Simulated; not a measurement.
The numbers below are computed, except where a source is named.
Np41+, configuration [Kr] 4d10 4f6. Level of theory: scalar-relativistic Kohn-Sham, LDA (Slater exchange, VWN5 correlation), spin-polarised, spherical densities, finite nucleus; open shells are filled with parallel spins first (spin-orbit coupling, left out, can overturn this in heavy ions); Fermi nuclear charge, rms radius 5.7436 fm (a radial shooting solver on a logarithmic mesh with Libxc functionals).

Normalised radial functions P(r) = r R(r), r in bohr:

r	5s up
0.0008982	0.1817
0.00116	0.2128
0.001499	0.2467
0.001936	0.2823
0.002501	0.3174
0.00323	0.3483
0.00414	0.3690
0.005348	0.3732
0.006908	0.3500
0.008923	0.2876
0.01153	0.1756
0.01489	0.0103
0.01923	-0.1962
0.02484	-0.4052
0.03209	-0.5445
0.04146	-0.5191
0.05355	-0.2559
0.06917	0.2118
0.08936	0.6669
0.1154	0.7484
0.1491	0.2172
0.1926	-0.6611
0.2468	-1.0829
0.3188	-0.4411
0.4118	0.8953
0.532	1.6872
0.6872	1.3289
0.8877	0.5394
1.147	0.1068
1.481	0.0089

5s up (empty): eigenvalue -1565.8 eV, 4 radial nodes at r = 0.0151, 0.0621, 0.159, 0.348 bohr, <r> = 0.548 bohr, 90 % of the charge inside 0.760 bohr.

The calculation behind this took 0.22 s of wall time on one thread (processor not recorded).
